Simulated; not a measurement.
Reactions of `[SiH3]OC1=CS1`.

Program: an electronic-structure code. Geometries: PBE0-D4/def2-TZVP. ΔE: electronic, gas phase. CCSD(T)/CBS is the MP2 limit (def2-TZVPP, def2-QZVPP) plus CCSD(T) − MP2 in def2-TZVPP, frozen cores. This one scheme is used for every species, atoms too. DFT in def2-TZVPP. Open shells (•) are unrestricted, without spin–orbit coupling. Spin–orbit coupling would lower the free atoms: a little for C, O, S, Si. Elements past krypton have def2 core potentials. For Br, In outer-core shells are correlated without core-valence functions, so the limit isn't a true one: a few kJ/mol of doubt a bond, and 10 to 20 or more in all where bonds break to atoms. Scalar relativity is left out up to krypton. One conformer a species, not always the lowest.

```
                                                                      reaction  CCSD(T)/CBS(def2) (eV)
                                 `[SiH3]OC1=CS1` → 2 C• + 4 H• + O• + S• + Si•                       ?
`[SiH3]OC1=CS1` + `[OH][Al]([OH])[Br]` → `[OH][Al]([Br])[O][SiH3]` + `OC1=CS1`                   -0.15
                                   `[SiH3]OC1=CS1` + NH₃ → `NC1=CS1` + silanol                   -0.30
`[SiH3]OC1=CS1` + `[CH2]1[AlH][SiH2]1` → `[SiH3][Al]1[CH2][SiH2]1` + `OC1=CS1`                       ?
                                   `[SiH3]OC1=CS1` + H₂O → `OC1=CS1` + silanol                    0.12
                                            `[SiH3]OC1=CS1` → `O=CC([SiH3])=S`                   -0.76
                     `[SiH3]OC1=CS1` + `COB(N)O` → `COB(N)O[SiH3]` + `OC1=CS1`                    0.04
                 `[SiH3]OC1=CS1` + `OC(O)(O)F` → `OC(O)(F)O[SiH3]` + `OC1=CS1`                       ?
          `[SiH3]OC1=CS1` + `[OH][InH][Br]` → `[SiH3][O][InH][Br]` + `OC1=CS1`                   -0.16
                             `[SiH3]OC1=CS1` + `OCF` → `FCO[SiH3]` + `OC1=CS1`                    0.13
```

Fill in the missing values. (Best estimate.)

The program gave: `[SiH3]OC1=CS1` → 2 C• + 4 H• + O• + S• + Si•: +33.81 eV; `[SiH3]OC1=CS1` + `[CH2]1[AlH][SiH2]1` → `[SiH3][Al]1[CH2][SiH2]1` + `OC1=CS1`: +0.79 eV; `[SiH3]OC1=CS1` + `OC(O)(O)F` → `OC(O)(F)O[SiH3]` + `OC1=CS1`: +0.07 eV.

Largest T1 diagnostic: 0.016, for `O=CC([SiH3])=S`.

Wall times of runs on species here (3 to 14 atoms): PBE0-D4/def2-TZVPP single point (19 runs), 0.2 to 6 s each on 2 to 4 threads, plus one NVIDIA H100 GPU for one of the runs; MP2/def2-QZVPP single point (17 runs), 4.3 to 36 s each on 2 to 4 threads, plus one NVIDIA H100 GPU for one of the runs; PBE0-D4/def2-TZVP relaxation (19 runs), 0.8 s to 2 min each on 2 to 4 threads, plus one NVIDIA H100 GPU for one of the runs; PBE0-D4/def2-TZVP vibrational analysis (15 runs), 0.8 s to 4.2 min each on 2 to 4 threads. They ran on various AMD EPYC, Arm Neoverse and Intel Xeon processors (where recorded). Some hosts and some GPUs were shared, so the times are rough. The program was a development build.
